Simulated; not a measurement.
Values are calculated unless marked as measured or tabulated.
The table gives one normalised radial function P(r) = r R(r) (large component) of Cm+ in [Rn] 5f8 7d1 (r in bohr). Level of theory: Dirac Kohn-Sham, PBEsol, spin-unpolarised, spherical densities, point nucleus; open shells are shared between the two j in proportion to 2j + 1 (a radial shooting solver on a logarithmic mesh with Libxc functionals).

r,P
0.001236,0.0168
0.001729,0.0228
0.002439,0.0314
0.00344,0.0439
0.004852,0.0617
0.00679,0.0856
0.009578,0.1170
0.01351,0.1522
0.01891,0.1792
0.02667,0.1751
0.03762,0.1056
0.05264,-0.0403
0.07425,-0.2091
0.1047,-0.2302
0.1477,0.0241
0.2067,0.3261
0.2916,0.2003
0.4114,-0.3389
0.5756,-0.4664
0.812,0.1983
1.145,0.8767
1.603,0.8844
2.261,0.4694
3.189,0.1344
4.498,0.0184
6.295,0.0011
8.879,0.0000
12.53,0.0000
17.53,0.0000
24.72,0.0000

Which n and l does it have? It may be an empty orbital.

Answer. n = 6, l = 1: the number of nodes gives n - l - 1 = 4, the rise at small r points to l (for j = l - 1/2 the large component starts as r^gamma with gamma = sqrt(l^2 - (Z/c)^2) = 0.71 and the r^(l+1) term takes over further out; the orbital of l - 1 with the same j starts with the same power, but with a larger coefficient, and does not steepen), and the extent must fit the shell. The curve is that of 6p1/2; the two j differ most near the nucleus, where j = l - 1/2 has the larger amplitude, and in heavy atoms j = l - 1/2 is also the more compact. 6p1/2: eigenvalue -42.003 eV, 4 radial nodes at r = 0.0486, 0.144, 0.334, 0.749 bohr, <r> = 1.52 bohr, 90 % of the charge inside 2.19 bohr.

Time and hardware: the calculation behind this took 0.29 s of wall time on one thread (processor not recorded).
